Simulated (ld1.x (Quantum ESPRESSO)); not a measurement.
# Cutoff test, plutonium, TM

```json
{
 "Element": "Pu (Z = 94)",
 "Generator": "ld1.x (Quantum ESPRESSO) 7.5",
 "Type": "norm-conserving Troullier–Martins (Kleinman–Bylander form)",
 "Functional": "PBE",
 "Relativity": "scalar-relativistic",
 "Frozen core": "[Xe] 4f14 5d10 6s2",
 "Valence charge": "14",
 "Reference configuration": "5f6 6p6 6d0 7s0 7p0 (charge +2)",
 "Partial waves": "7s (bound, empty): rc 2.90 bohr; 6p (bound): rc 1.70 bohr; 6d (bound, empty): rc 3.75 bohr; 5f (bound): rc 1.26 bohr",
 "Local potential": "all-electron potential smoothed inside 2.05 bohr (lloc = -2)",
 "Core correction": "none"
}
```

The pseudo-atom Hamiltonian at the reference potential is diagonalised in spherical Bessel functions j_l(qr) that vanish at 20 bohr, with q² up to the cutoff. All-electron valence levels (Ry): 7s -1.0728, 6p -2.6267, 7p -0.7138, 6d -0.9661, 5f -1.1182.

Question: How do the lowest levels (Ry) of each channel move with the cutoff, and are there ghosts?

Answer:

```json
{"cutoff (Ry)": "8", "s #1": "-2.8088", "s #2": "-1.0703", "s #3": "-0.4381", "p #1": "-2.4943", "p #2": "-0.6859", "d #1": "-0.9593", "f #1": "-0.3286", "f #2": "-0.1853", "Σ f·Δε (mRy)": "5531.8"}
{"cutoff (Ry)": "15", "s #1": "-2.9785", "s #2": "-1.0720", "s #3": "-0.4385", "p #1": "-2.5569", "p #2": "-0.6971", "d #1": "-0.9661", "f #1": "-0.3385", "f #2": "-0.1918", "Σ f·Δε (mRy)": "5096.8"}
{"cutoff (Ry)": "30", "s #1": "-2.9795", "s #2": "-1.0727", "s #3": "-0.4389", "p #1": "-2.6229", "p #2": "-0.7113", "d #1": "-0.9661", "f #1": "-0.3572", "f #2": "-0.2035", "Σ f·Δε (mRy)": "4588.1"}
{"cutoff (Ry)": "45", "s #1": "-2.9796", "s #2": "-1.0728", "s #3": "-0.4389", "p #1": "-2.6247", "p #2": "-0.7117", "d #1": "-0.9661", "f #1": "-0.4573", "f #2": "-0.2459", "Σ f·Δε (mRy)": "3976.6"}
{"cutoff (Ry)": "60", "s #1": "-2.9796", "s #2": "-1.0728", "s #3": "-0.4389", "p #1": "-2.6264", "p #2": "-0.7120", "d #1": "-0.9661", "f #1": "-0.7130", "f #2": "-0.2803", "Σ f·Δε (mRy)": "2432.3"}
{"cutoff (Ry)": "90", "s #1": "-2.9796", "s #2": "-1.0728", "s #3": "-0.4389", "p #1": "-2.6266", "p #2": "-0.7121", "d #1": "-0.9661", "f #1": "-1.0549", "f #2": "-0.2944", "Σ f·Δε (mRy)": "379.6"}
{"cutoff (Ry)": "140", "s #1": "-2.9796", "s #2": "-1.0728", "s #3": "-0.4389", "p #1": "-2.6267", "p #2": "-0.7121", "d #1": "-0.9661", "f #1": "-1.1176", "f #2": "-0.2959", "Σ f·Δε (mRy)": "3.4"}
{"cutoff (Ry)": "200", "s #1": "-2.9796", "s #2": "-1.0728", "s #3": "-0.4389", "p #1": "-2.6267", "p #2": "-0.7121", "d #1": "-0.9661", "f #1": "-1.1181", "f #2": "-0.2959", "Σ f·Δε (mRy)": "0.2"}
{"cutoff (Ry)": "400", "s #1": "-2.9796", "s #2": "-1.0728", "s #3": "-0.4389", "p #1": "-2.6267", "p #2": "-0.7121", "d #1": "-0.9661", "f #1": "-1.1181", "f #2": "-0.2959", "Σ f·Δε (mRy)": "0.0"}
```

Result: ghost state, extra bound levels that the all-electron valence spectrum of the same l lacks: s at -40.5 eV (a true bound ghost makes a file unfit for plane-wave use); 10 mRy is reached at 140 Ry and 1 mRy at 160 Ry.

The calculation behind this took 2.2 s (wall time) on one thread (processor not recorded).
